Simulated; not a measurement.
Frontier orbitals of `C[S][In]([Cl])[Cl]`.

Cartesian coordinates in Å:
```
C 0.2214 -0.9725 -1.1406
S 1.1591 0.5134 -0.6588
In -0.0632 1.2186 1.2183
Cl -1.9139 -0.0135 1.8760
Cl 0.4376 3.0769 2.4862
H -0.8067 -0.7305 -1.4023
H 0.7290 -1.3650 -2.0218
H 0.2367 -1.7273 -0.3570
```

The species carries charge 0 and has multiplicity 1. Correlated methods include outer-core shells of In, which these sets cover unevenly. In takes the def2 core potential. Geometry: relaxed with PBE0-D4/def2-TZVP. It is one conformer, not always the lowest. Basis def2-TZVPP, the Gaussian-basis code of the program.

Orbital energies of one run (eV). Highest occupied ones, from the top: -8.96, -9.84, -10.42, -10.55, -10.91, -10.95, -11.49, -12.31, -13.59, -14.10, -14.58, -19.65, -23.03, -23.36. Empty: -1.34, -0.64, 0.63, 1.61, 2.20, 2.53.

(1) Which functional gave them?
A. CAM-B3LYP
B. ωB97X-V
C. B97M-V
D. r2SCANh

## Answers

(1) A. HOMO energies: CAM-B3LYP -8.96, B97M-V -6.77, ωB97X-V -9.98, r2SCANh -7.16 eV.

Wall-clock times of runs on this molecule (8 atoms): PBE0-D4/def2-TZVPP single point, 4.4 s; PBE0-D4/def2-TZVP vibrational analysis, 2.8 min. They ran on 4 threads of Arm Neoverse V2. The hosts were shared, so the times are rough. The program was a development build.
